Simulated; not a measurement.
Polarisability of neutral einsteinium, [Rn] 5f11 7s2, at imaginary frequency. Calculated with a radial shooting solver on a logarithmic mesh with Libxc functionals: scalar-relativistic Kohn-Sham, LDA (Slater exchange, Perdew-Wang correlation), spin-polarised, spherical densities, finite nucleus; open shells are filled with parallel spins first (spin-orbit coupling, left out, can overturn this in heavy ions); Fermi nuclear charge, rms radius 5.85 fm (estimated from 0.836 A^(1/3) + 0.57 fm). Response by self-consistent Sternheimer equations with the Hartree and adiabatic LDA kernel, the relativistic mass of each level held fixed and spin-orbit coupling left out.

| w (hartree) | alpha1(iw) (bohr^3) |
|---|---|
| 0.00266 | 113.6 |
| 0.0143 | 112.5 |
| 0.0360 | 107.1 |
| 0.0697 | 92.97 |
| 0.118 | 70.67 |
| 0.186 | 47.67 |
| 0.280 | 30.20 |
| 0.413 | 18.99 |
| 0.605 | 12.22 |
| 0.892 | 7.970 |
| 1.35 | 5.063 |
| 2.12 | 2.957 |
| 3.59 | 1.479 |
| 6.94 | 0.5590 |
| 17.5 | 0.1232 |

Static values: alpha1 = 113.6 bohr^3 (16.84 angstrom^3; uncoupled 205.5). C6 = 1597, triple-dipole C9 = 127200 atomic units. One-pole (London) frequency 4 C6 / (3 alpha1^2) = 0.165 hartree, against 0.142 for minus the highest occupied eigenvalue. Recommended static value: 118 bohr^3 (Schwerdtfeger and Nagle, 2023 table).

Run time: the run behind this took 7.2 s on one thread (processor not recorded).
